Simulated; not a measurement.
# Nudged elastic band run: ClF$_{5}$H$_{2}$MoS

Input:

```yaml
crystal:
  periodic: [false, false, false]
  atoms:
    - { symbol: Mo, position_ang: [-0.186212, -0.213441, -0.279184] }
    - { symbol: F, position_ang: [0.021713, -0.016034, 1.561457] }
    - { symbol: F, position_ang: [1.661155, -0.326006, -0.40067] }
    - { symbol: F, position_ang: [-0.061274, 1.621336, -0.450895] }
    - { symbol: F, position_ang: [-2.010879, -0.070283, -0.037845] }
    - { symbol: F, position_ang: [-0.277832, -2.046063, -0.032378] }
    - { symbol: Cl, position_ang: [-0.422839, -0.474666, -2.539718] }
    - { symbol: S, position_ang: [2.17897, 2.432118, 2.095093] }
    - { symbol: H, position_ang: [2.857924, 1.470554, 1.410332] }
    - { symbol: H, position_ang: [1.573575, 1.496486, 2.876008] }
basis:
  gaussian: { orbitals: def2-SVP }
hamiltonian:
  xc: pbe
neb:
  order_check: false
  images: 7
  f_tol: 0.05
  max_iterations: 60
  final_atoms:
    - { symbol: Mo, position_ang: [0.24491652, 0.02298945, -0.50122092] }
    - { symbol: F, position_ang: [1.12717174, 1.20459298, 3.18695512] }
    - { symbol: F, position_ang: [1.42220946, -1.41446472, -0.44558855] }
    - { symbol: F, position_ang: [-1.1642995, 1.21735553, -0.70790067] }
    - { symbol: F, position_ang: [-0.07560857, -0.10610353, 1.38832195] }
    - { symbol: F, position_ang: [-1.08266947, -1.28908986, -0.57095947] }
    - { symbol: Cl, position_ang: [0.8694318, 0.42461855, -2.64107054] }
    - { symbol: S, position_ang: [1.81448306, 1.63188383, 0.1791379] }
    - { symbol: H, position_ang: [1.64655676, 1.58639404, 1.55856301] }
    - { symbol: H, position_ang: [0.53210921, 0.59582472, 2.75596216] }
  initial_path:
    images:
      - { positions_ang: [[-0.186212, -0.213441, -0.279184], [0.021713, -0.016034, 1.561457], [1.661155, -0.326006, -0.40067], [-0.061274, 1.621336, -0.450895], [-2.010879, -0.070283, -0.037845], [-0.277832, -2.046063, -0.032378], [-0.422839, -0.474666, -2.539718], [2.17897, 2.432118, 2.095093], [2.857924, 1.470554, 1.410332], [1.573575, 1.496486, 2.876008]] }
      - { positions_ang: [[-0.14263979, -0.16294076, -0.20267155], [0.02729296, 0.0021393, 1.70735095], [1.68522976, -0.24890415, -0.30542205], [-0.04777176, 1.65541096, -0.34570455], [-1.95348435, -0.05403262, -0.01003131], [-0.21251932, -1.97967623, -0.0033173], [-0.33535278, -0.37741013, -2.47507273], [2.07152655, 2.27801883, 1.7600245], [2.8382391, 1.40494866, 1.4284189], [1.40378062, 1.35644714, 2.64862513]] }
      - { positions_ang: [[-0.09906758, -0.11244052, -0.1261591], [0.03287293, 0.0203126, 1.8532449], [1.70930452, -0.1718023, -0.21017409], [-0.03426952, 1.68948591, -0.2405141], [-1.89608969, -0.03778224, 0.01778239], [-0.14720665, -1.91328945, 0.02574339], [-0.24786656, -0.28015426, -2.41042746], [1.96408311, 2.12391966, 1.424956], [2.81855421, 1.33934332, 1.4465058], [1.23398624, 1.21640828, 2.42124227]] }
      - { positions_ang: [[-0.05549538, -0.06194028, -0.04964665], [0.03845289, 0.0384859, 1.99913884], [1.73337929, -0.09470044, -0.11492614], [-0.02076728, 1.72356087, -0.13532364], [-1.83869504, -0.02153187, 0.04559608], [-0.08189397, -1.84690268, 0.05480409], [-0.16038034, -0.18289839, -2.34578219], [1.85663966, 1.9698205, 1.0898875], [2.79886931, 1.27373797, 1.4645927], [1.06419186, 1.07636942, 2.1938594]] }
      - { positions_ang: [[-0.01192317, -0.01144004, 0.0268658], [0.04403286, 0.0566592, 2.14503279], [1.75745405, -0.01759859, -0.01967818], [-0.00726504, 1.75763583, -0.03013319], [-1.78130038, -0.00528149, 0.07340978], [-0.0165813, -1.78051591, 0.08386479], [-0.07289412, -0.08564252, -2.28113692], [1.74919621, 1.81572133, 0.754819], [2.77918442, 1.20813263, 1.4826796], [0.89439748, 0.93633056, 1.96647653]] }
      - { positions_ang: [[0.05228675, -0.00283267, -0.10515588], [0.31481758, 0.34364265, 2.40551338], [1.6736429, -0.36681512, -0.12615577], [-0.29652366, 1.62256575, -0.19957506], [-1.35487743, -0.030487, 0.40213782], [-0.28310334, -1.65765939, -0.07984128], [0.16268736, 0.04192275, -2.37112032], [1.76551792, 1.76976195, 0.61089873], [2.4960275, 1.30269798, 1.50165045], [0.80382541, 0.8512041, 2.16384794]] }
      - { positions_ang: [[0.11649668, 0.00577471, -0.23717756], [0.5856023, 0.63062609, 2.66599396], [1.58983175, -0.71603166, -0.23263337], [-0.58578227, 1.48749568, -0.36901693], [-0.92845448, -0.05569251, 0.73086587], [-0.54962538, -1.53480288, -0.24354734], [0.39826884, 0.16948801, -2.46110373], [1.78183964, 1.72380258, 0.46697845], [2.21287059, 1.39726334, 1.5206213], [0.71325334, 0.76607764, 2.36121935]] }
      - { positions_ang: [[0.1807066, 0.01438208, -0.36919924], [0.85638702, 0.91760954, 2.92647454], [1.5060206, -1.06524819, -0.33911096], [-0.87504089, 1.3524256, -0.5384588], [-0.50203153, -0.08089802, 1.05959391], [-0.81614743, -1.41194637, -0.4072534], [0.63385032, 0.29705328, -2.55108713], [1.79816135, 1.6778432, 0.32305818], [1.92971367, 1.49182869, 1.53959216], [0.62268127, 0.68095118, 2.55859076]] }
      - { positions_ang: [[0.24491652, 0.02298945, -0.50122092], [1.12717174, 1.20459298, 3.18695512], [1.42220946, -1.41446472, -0.44558855], [-1.1642995, 1.21735553, -0.70790067], [-0.07560857, -0.10610353, 1.38832195], [-1.08266947, -1.28908986, -0.57095947], [0.8694318, 0.42461855, -2.64107054], [1.81448306, 1.63188383, 0.1791379], [1.64655676, 1.58639404, 1.55856301], [0.53210921, 0.59582472, 2.75596216]] }
```

Launched with:

```bash
$ dft run input.yaml --threads 4 --pin off --max-ram 5120MiB --backend cpu --events-out ev --progress --plain --runs-dir out
```

Output, in part (warnings, iteration lines, the closing report on the highest movable image, with atoms numbered from 0):

```
NEB end point (image 0): max|allowed force component| = 1.667e-2 eV/Å (the criterion of neb.relax_end_points is 1.000e-2)
NEB end point (image 8): max|allowed force component| = 1.370e-2 eV/Å (the criterion of neb.relax_end_points is 1.000e-2)
NEB iter   1: max|band force component| = 4.802e2 eV/Å  barrier→ = 77.1768 eV  barrier← = 76.7361 eV  Δτ_max = 0.2000 Å  (1238 SCF iters)
NEB iter   2: max|band force component| = 1.774e2 eV/Å  barrier→ = 32.8201 eV  barrier← = 32.3793 eV  Δτ_max = 0.2000 Å  (349 SCF iters)
NEB iter   3: max|band force component| = 9.698e1 eV/Å  barrier→ = 15.7907 eV  barrier← = 15.3499 eV  Δτ_max = 0.2000 Å  (320 SCF iters)
NEB iter   4: max|band force component| = 3.873e1 eV/Å  barrier→ = 7.1616 eV  barrier← = 6.7208 eV  Δτ_max = 0.2000 Å  (320 SCF iters)
NEB iter   5: max|band force component| = 1.961e1 eV/Å  barrier→ = 3.5584 eV  barrier← = 3.1176 eV  Δτ_max = 0.2000 Å  (327 SCF iters)
NEB iter   6: max|band force component| = 1.403e1 eV/Å  barrier→ = 3.4437 eV  barrier← = 3.0029 eV  Δτ_max = 0.1007 Å  (301 SCF iters)
NEB iter   7: max|band force component| = 9.015e0 eV/Å  barrier→ = 2.5868 eV  barrier← = 2.1460 eV  Δτ_max = 0.1093 Å  (300 SCF iters)
NEB iter   8: max|band force component| = 2.246e0 eV/Å  barrier→ = 1.4765 eV  barrier← = 1.0357 eV  Δτ_max = 0.0515 Å  (297 SCF iters)
NEB iter   9: max|band force component| = 1.282e0 eV/Å  barrier→ = 1.2005 eV  barrier← = 0.7598 eV  Δτ_max = 0.0510 Å  (252 SCF iters)
NEB iter  10: max|band force component| = 8.563e-1 eV/Å  barrier→ = 1.1814 eV  barrier← = 0.7407 eV  Δτ_max = 0.1030 Å  (252 SCF iters)
NEB iter  11: max|band force component| = 4.562e-1 eV/Å  barrier→ = 1.1808 eV  barrier← = 0.7401 eV  CI = image 3  Δτ_max = 0.2000 Å  (275 SCF iters)
NEB iter  12: max|band force component| = 8.423e-1 eV/Å  barrier→ = 1.3791 eV  barrier← = 0.9384 eV  CI = image 3  Δτ_max = 0.1025 Å  (295 SCF iters)
NEB iter  13: max|band force component| = 3.716e-1 eV/Å  barrier→ = 1.2882 eV  barrier← = 0.8474 eV  CI = image 3  Δτ_max = 0.2000 Å  (259 SCF iters)
NEB iter  14: max|band force component| = 6.835e-1 eV/Å  barrier→ = 1.1538 eV  barrier← = 0.7131 eV  CI = image 3  Δτ_max = 0.1008 Å  (273 SCF iters)
NEB iter  15: max|band force component| = 3.154e-1 eV/Å  barrier→ = 1.0899 eV  barrier← = 0.6491 eV  CI = image 3  Δτ_max = 0.2000 Å  (270 SCF iters)
NEB iter  16: max|band force component| = 4.455e-1 eV/Å  barrier→ = 0.9733 eV  barrier← = 0.5325 eV  CI = image 3  Δτ_max = 0.1009 Å  (289 SCF iters)
NEB iter  17: max|band force component| = 2.757e-1 eV/Å  barrier→ = 0.9407 eV  barrier← = 0.4999 eV  CI = image 3  Δτ_max = 0.0998 Å  (263 SCF iters)
NEB iter  18: max|band force component| = 1.398e-1 eV/Å  barrier→ = 0.9328 eV  barrier← = 0.4920 eV  CI = image 3  Δτ_max = 0.1993 Å  (259 SCF iters)
NEB iter  19: max|band force component| = 1.858e-1 eV/Å  barrier→ = 0.9303 eV  barrier← = 0.4895 eV  CI = image 3  Δτ_max = 0.0997 Å  (267 SCF iters)
NEB iter  20: max|band force component| = 9.832e-2 eV/Å  barrier→ = 0.9292 eV  barrier← = 0.4885 eV  CI = image 3  Δτ_max = 0.0990 Å  (255 SCF iters)
NEB iter  21: max|band force component| = 1.008e-1 eV/Å  barrier→ = 0.9288 eV  barrier← = 0.4880 eV  CI = image 3  Δτ_max = 0.1009 Å  (261 SCF iters)
NEB iter  22: max|band force component| = 1.123e-1 eV/Å  barrier→ = 0.9289 eV  barrier← = 0.4881 eV  CI = image 3  Δτ_max = 0.0498 Å  (244 SCF iters)
NEB iter  23: max|band force component| = 5.866e-2 eV/Å  barrier→ = 0.9286 eV  barrier← = 0.4878 eV  CI = image 3  Δτ_max = 0.0500 Å  (248 SCF iters)
NEB iter  24: max|band force component| = 4.938e-2 eV/Å  barrier→ = 0.9283 eV  barrier← = 0.4875 eV  CI = image 3  Δτ_max = 0.0000 Å  (607 SCF iters)
Total energy: -38796.88640145 eV, -1425.7592777793 hartree
Atom 0 at     0.151176     0.151296    -0.105562 Å, force    -0.000357    -0.002069    -0.011592 eV/Å
Atom 1 at     0.589287    -0.591270     1.946024 Å, force    -0.000077    -0.012475     0.011367 eV/Å
Atom 2 at     1.959365    -0.227419    -0.167653 Å, force    -0.003738    -0.000645    -0.000395 eV/Å
Atom 3 at    -0.034528     1.772104    -1.000395 Å, force     0.001258     0.005925     0.000162 eV/Å
Atom 4 at    -1.382900     0.708420     0.759260 Å, force    -0.000404    -0.002064    -0.002930 eV/Å
Atom 5 at    -0.561877    -1.544362     0.093896 Å, force     0.002662    -0.004433    -0.002693 eV/Å
Atom 6 at     0.076928    -0.531392    -2.332551 Å, force    -0.003427     0.003855     0.006477 eV/Å
Atom 7 at     1.147553     1.970089     1.582827 Å, force     0.002179     0.001311    -0.006157 eV/Å
Atom 8 at     2.441603     1.753829     1.208752 Å, force    -0.001475    -0.002986     0.005175 eV/Å
Atom 9 at     0.947693     0.412705     2.217603 Å, force     0.003381     0.013581     0.000586 eV/Å
Dipole moment:     0.348224     0.170549     0.148898 e Å
```

The run converged. A vibrational analysis at the climbing image gives one clearly imaginary mode, 74i cm⁻¹: a first-order saddle point. The orbitals stay closed-shell, which can raise the energy where a bond breaks towards radicals; this wasn't checked here.

Final band (atoms are numbered from 1 in the order of the input):

```csv
image,path coordinate (Å),energy (eV),Mo1–F2 (Å),S8–H10 (Å),Mo1–S8 (Å)
0,0.00,0.00,1.86,1.36,4.27
1,1.47,0.06,1.87,1.36,3.99
2,2.95,0.38,1.87,1.36,3.11
3,4.42,0.93,2.23,1.69,2.67
4,5.63,0.92,2.60,2.28,2.46
5,6.84,0.75,2.94,3.29,2.37
6,8.06,0.63,3.49,3.22,2.37
7,9.27,0.49,3.70,3.05,2.34
8,10.48,0.44,3.97,3.06,2.35
```

Time of the run: 8.5 min on 4 threads of Arm Neoverse V1 (shared host), peak memory 0.24 GiB.
